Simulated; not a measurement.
`FCO[SiH2]Br` and `O[SiH2]OCF` differ in one atom or group.

PBE0-D4/def2-TZVP geometries, multiplicity 1. Each molecule was computed in one conformer, which needn't be the lowest.

Scalar relativity is left out up to krypton.

```tsv
property	`FCO[SiH2]Br`
LUMO energy (B3LYP/def2-TZVPP) / eV	-0.13
HOMO energy (B3LYP/def2-TZVPP) / eV	-8.31
HOMO–LUMO gap (ωB97M-V/def2-TZVPP) / eV	12.68
LUMO energy (PBE/def2-TZVPP) / eV	-0.80
HOMO–LUMO gap (PBE0/def2-TZVPP) / eV	8.66
HOMO energy (PBE/def2-TZVPP) / eV	-7.26
```

Q: What does the change do to each property? (Estimate.)

A: the program gave:
```
                               property  `O[SiH2]OCF`  shift
    LUMO energy (B3LYP/def2-TZVPP) / eV         -0.02   0.11
    HOMO energy (B3LYP/def2-TZVPP) / eV         -8.68  -0.37
HOMO–LUMO gap (ωB97M-V/def2-TZVPP) / eV         13.12   0.44
      LUMO energy (PBE/def2-TZVPP) / eV         -0.57   0.23
   HOMO–LUMO gap (PBE0/def2-TZVPP) / eV          9.20   0.54
      HOMO energy (PBE/def2-TZVPP) / eV         -7.26   0.00
```

With PBE0 the HOMO falls by 0.33 eV and the LUMO rises by 0.21 eV, so the gap widens by about 0.54 eV. PBE moves the HOMO by 0.00 eV and ωB97M-V by -0.48 eV.

B3LYP here is the variant with VWN-RPA as its local correlation; programs differ in this.

Spin–orbit coupling is left out; it splits and shifts lone-pair levels of the heavy atoms by tenths of an eV.

Positive LUMOs are unbound, so they and the gaps depend on the basis.

Wall times of runs on species here (9 to 10 atoms): PBE0-D4/def2-TZVPP single point (2 runs), 1.9 to 3.9 s each; wB97M-V/def2-TZVPP single point (2 runs), 6 to 15 s each; PBE0-D4/def2-TZVP relaxation (2 runs), 27 s to 2.8 min each. They ran on 4 threads of Arm Neoverse N1 or Intel Xeon 6975P-C. The hosts were shared, and the program was a development build.
